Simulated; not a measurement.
Input (r2SCAN/def2-TZVP):

Input:
```yaml
crystal:
  periodic: [false, false, false]
  atoms:
    - {symbol: Si, position_ang: [0.84824678, -0.59641019, 0.04507869]}
    - {symbol: Cl, position_ang: [-0.79182118, 0.65985134, -0.04806900]}
    - {symbol: H, position_ang: [0.77772322, -1.36293283, 1.31430731]}
    - {symbol: H, position_ang: [0.80778190, -1.50479739, -1.12823590]}
basis:
  gaussian:
    orbitals: def2-TZVP
hamiltonian:
  xc: {name: r2SCAN}
magnetization: {spin_polarized: true, initial_magnetization: 1}
relax: {f_tol: 0.003, max_steps: 100}
```

Output:

```
WARN dft: RAYON_NUM_THREADS=1 ignored (pool sized by the plan → 1); use --threads N
Functional definition: r2SCAN
integrals: 0.02 GiB planned
596 factors; their error is unknown
mean field: 0.25 GiB planned
mean field evaluation 1: about -20431.0679 eV, gradient 9.4e0 eV
mean field evaluation 2: about -20431.4332 eV, gradient 6.9e0 eV
mean field evaluation 4: about -20431.6887 eV, gradient 7.2e-1 eV
mean field evaluation 8: about -20431.6832 eV, gradient 7.3e-2 eV
mean field evaluation 16: about -20431.6832 eV, gradient 5.0e-5 eV
mean field -20431.68319172 eV, -750.8505082033 hartree, gradient 5.0e-5 eV, S^2 0.753645; 0 other end points of the search recorded, 0 dependent functions left out
the calculation of the forces begins
reference -20431.68320316 eV, -750.8505086237 hartree; 17, 16 occupied and 69, 70 virtual orbitals, 596 factors
relax step   1: F+E_penalty+E_count = -20431.68319172 eV  Δ(F+E_penalty+E_count) = +0.000e0 eV  max|allowed force component| = 1.828e-1 eV/Å  Δτ_max = 0.0000 Å  (32 SCF iters, accepted)
these checks for a lower state are left out or cut short: starts, cluster_reference, orbital_swaps, neighbouring_geometries, increment
integrals: 0.02 GiB planned
596 factors; their error is unknown
mean field: 0.25 GiB planned
mean field -20431.68450833 eV, -750.8505565878 hartree, gradient 1.6e-5 eV, S^2 0.753658; 0 other end points of the search recorded, 0 dependent functions left out
the calculation of the forces begins
reference -20431.68451978 eV, -750.8505570088 hartree; 17, 16 occupied and 69, 70 virtual orbitals, 596 factors
relax step   2: F+E_penalty+E_count = -20431.68450833 eV  Δ(F+E_penalty+E_count) = -1.317e-3 eV  max|allowed force component| = 3.606e-2 eV/Å  Δτ_max = 0.0076 Å  (35 SCF iters, accepted)
these checks for a lower state are left out or cut short: starts, cluster_reference, orbital_swaps, neighbouring_geometries, increment
integrals: 0.02 GiB planned
596 factors; their error is unknown
mean field: 0.25 GiB planned
mean field evaluation 32: about -20431.6845 eV, gradient 1.2e-5 eV
mean field -20431.68454703 eV, -750.8505580103 hartree, gradient 1.2e-5 eV, S^2 0.753653; 0 other end points of the search recorded, 0 dependent functions left out
the calculation of the forces begins
reference -20431.68455849 eV, -750.8505584311 hartree; 17, 16 occupied and 69, 70 virtual orbitals, 596 factors
relax step   3: F+E_penalty+E_count = -20431.68454703 eV  Δ(F+E_penalty+E_count) = -3.871e-5 eV  max|allowed force component| = 4.849e-3 eV/Å  Δτ_max = 0.0017 Å  (27 SCF iters, accepted)
these checks for a lower state are left out or cut short: starts, cluster_reference, orbital_swaps, neighbouring_geometries, increment
integrals: 0.02 GiB planned
596 factors; their error is unknown
mean field: 0.25 GiB planned
mean field -20431.68454980 eV, -750.8505581118 hartree, gradient 3.9e-5 eV, S^2 0.753655; 0 other end points of the search recorded, 0 dependent functions left out
the calculation of the forces begins
reference -20431.68456125 eV, -750.8505585327 hartree; 17, 16 occupied and 69, 70 virtual orbitals, 596 factors
relax step   4: F+E_penalty+E_count = -20431.68454980 eV  Δ(F+E_penalty+E_count) = -2.763e-6 eV  max|allowed force component| = 6.065e-4 eV/Å  Δτ_max = 0.0006 Å  (24 SCF iters, accepted)
integrals: 0.02 GiB planned
596 factors; their error is unknown
mean field: 0.25 GiB planned
mean field -20431.68454980 eV, -750.8505581118 hartree, gradient 3.9e-5 eV, S^2 0.753655; 1 other end points of the search recorded, 0 dependent functions left out
the calculation of the forces begins
reference -20431.68456125 eV, -750.8505585327 hartree; 17, 16 occupied and 69, 70 virtual orbitals, 596 factors
Total energy: -20431.68456125 eV, -750.8505585327 hartree
Atom 0 at     0.840798    -0.594858     0.044897 Å, force     0.000606    -0.000159     0.000017 eV/Å
Atom 1 at    -0.787170     0.657728    -0.047888 Å, force    -0.000213    -0.000047     0.000000 eV/Å
Atom 2 at     0.779099    -1.362539     1.316176 Å, force    -0.000197     0.000105     0.000036 eV/Å
Atom 3 at     0.809204    -1.504620    -1.130103 Å, force    -0.000196     0.000100    -0.000053 eV/Å
Dipole moment:     0.172388    -0.142530     0.010400 e Å
```
